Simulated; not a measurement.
Consider the cleavage of the Al–B bond: `B[SiH2][B](O)[AlH2]` + `CC(C)(C)O` → `CC(C)(C)[O][AlH2]` + `B[SiH2]BO`.

Gas-phase electronic energies from the program, PBE0-D4/def2-TZVP geometries. CBS: MP2 limit from def2 TZ/QZ plus the TZ coupled-cluster correction, frozen cores. DFT in def2-TZVPP. One conformer a species, not always the lowest.

CCSD(T)/CBS gives -1.89 eV.

**Question.** Another level gave -1.70 eV. Which?
A. PBE-D4/def2-TZVPP
B. r2SCAN-D4/def2-TZVPP
C. CCSD(T)/def2-TZVPP
D. CCSD/def2-TZVPP

**Answer.** B. r2SCAN-D4 -1.70, CCSD(T)/def2-TZVPP -1.90, PBE-D4 -1.49, CCSD/def2-TZVPP -1.97 eV.

Largest T1 diagnostic among the species: 0.020, so the coupled-cluster value is less sure than usual.

In def2-TZVPP, CCSD(T) changes the Hartree–Fock value by +0.38 eV (the triples alone add +0.07 eV) and MP2 changes it by +0.25 eV. From PBE to PBE0 (25 % exact exchange), in def2-TZVPP and without D4, ΔE moves by −0.15 eV.

CCSD(T)/CBS has its own doubt, a few kJ/mol and more with outer-core shells, so smaller differences from it don't rank the levels.

Wall time of a run on species here: PBE0-D4/def2-TZVP vibrational analysis, 89 s. It ran on 2 threads of Intel Xeon Platinum 8488C. Shared host; development build.
